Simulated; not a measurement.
All-electron atom: neutral seaborgium in [Rn] 5f14 6d4.5 7s1.5 (fractional occupations, a model configuration). Method: Dirac Kohn-Sham, LDA (Slater exchange, Perdew-Wang correlation), spin-unpolarised, spherical densities, point nucleus; open shells are shared between the two j in proportion to 2j + 1; computed with a radial shooting solver on a logarithmic mesh with Libxc functionals.

Spin-orbit splittings of the eigenvalues, e(l+1/2) - e(l-1/2), with zeta = 2 splitting/(2l+1) and mean radii in bohr:

| shell | occ. | splitting (eV) | zeta (eV) | <r> j=l-1/2 | <r> j=l+1/2 |
|---|---|---|---|---|---|
| 2p | 6 | 7988 | 5325 | 0.03521 | 0.04758 |
| 3p | 6 | 1908 | 1272 | 0.1092 | 0.1313 |
| 3d | 10 | ? | ? | 0.1122 | 0.1184 |
| 4p | 6 | 531.5 | 354.3 | 0.2488 | 0.2900 |
| 4d | 10 | 90.22 | 36.09 | 0.2822 | 0.2935 |
| 4f | 14 | 25.90 | 7.399 | 0.2739 | 0.2792 |
| 5p | 6 | 145.8 | 97.18 | 0.5173 | 0.6019 |
| 5d | 10 | 21.07 | 8.429 | 0.6469 | 0.6742 |
| 5f | 14 | 3.704 | 1.058 | 0.8542 | 0.8789 |
| 6p | 6 | 25.20 | 16.80 | 1.183 | 1.450 |
| 6d | 4.5 | 1.351 | 0.5405 | 2.257 | 2.505 |

Estimate the 3d splitting.

Answer. 346.6 eV (zeta = 138.6 eV).

The run behind this took 0.26 s of wall time on one thread (processor not recorded).
